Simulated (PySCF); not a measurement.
## Polarisability and C₆ of Cm⁵³⁺ (curium, charge +53)

[Kr] 4d7, high-spin 4F determinant. Calculation: PySCF 2.14, in an even-tempered Gaussian basis (18 s from 7.2 bohr⁻², ratio 2.5; 14 p from 9.3 bohr⁻², ratio 2.5; 8 d from 9.3 bohr⁻², ratio 2.5; 4 f from 44 bohr⁻², ratio 2.7; 3 g from 65 bohr⁻², ratio 2.7); the spin-free X2C one-electron Hamiltonian (Gaussian nucleus). Coupled (time-dependent) response in atomic units; α is the mean over directions.

```csv
method,mean α (bohr³),C₆ (like pair),S(−4)
UHF,0.008115,0.001406,1.898e-05
```

S(−4) is the Cauchy moment in α(ω) = α(0) + S(−4) ω² + …

Spin-orbit coupling is absent.

α(iu) at UHF:

```csv
u (hartree),α(iu) (bohr³)
0,0.008115
3.00,0.007949
6.00,0.007508
12.0,0.006280
18.0,0.005131
24.0,0.004240
30.0,0.003573
45.0,0.002520
60.0,0.001928
90.0,0.001298
150,0.0007572
```

A single London oscillator, α(iu) = α/(1 + u²/ω²), gives C₆ = (3/4) ω α². Matching the computed C₆ needs ω = 4 × 0.001406 / (3 × 0.008115²) = 28.5 hartree.

For an ion, C₆ is the dispersion term alone; charge-induced terms of lower order in 1/R come first.

Spin-orbit coupling is strong in this species (close to jj coupling), so the high-spin LS determinant is a model state, not a physical level.
